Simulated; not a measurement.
Reactions of `C#CC[SiH2]C`.

Gas-phase electronic energies from the program, PBE0-D4/def2-TZVP geometries. CBS: MP2 limit from def2 TZ/QZ plus the TZ coupled-cluster correction, frozen cores. This one scheme is used for every species. Each species was taken in one conformer, which may not be the lowest.

Question: Order these by ΔE at CCSD(T)/CBS, lowest first. (Estimate.)
A. `C#CC[SiH2]C` + `F[SiH2]C(F)Cl` → `C#CC[SiH3]` + `C[Si@H](F)[C@@H](F)Cl`
B. `C#CC[SiH2]C` + acetonitrile → `C#CCC#N` + `C[SiH2]C`
C. `C#CC[SiH2]C` + `N=CO` → `C#COC=N` + `C[SiH2]C`
D. `C#CC[SiH2]C` + `OC(F)F` → `C[SiH2]OC(F)F` + `C#CC`

Answer: D (-87.1 kJ/mol), A (-12.4 kJ/mol), B (+24.0 kJ/mol), C (+95.8 kJ/mol).

Largest T1 diagnostic: 0.015, for `C#COC=N`.

Wall times of runs on species here: PBE0-D4/def2-TZVP vibrational analysis (9 runs), 12 s to 1.9 min each. They ran on 2 to 4 threads of various AMD EPYC, Arm Neoverse and Intel Xeon processors (where recorded). Some shared hosts; development build.
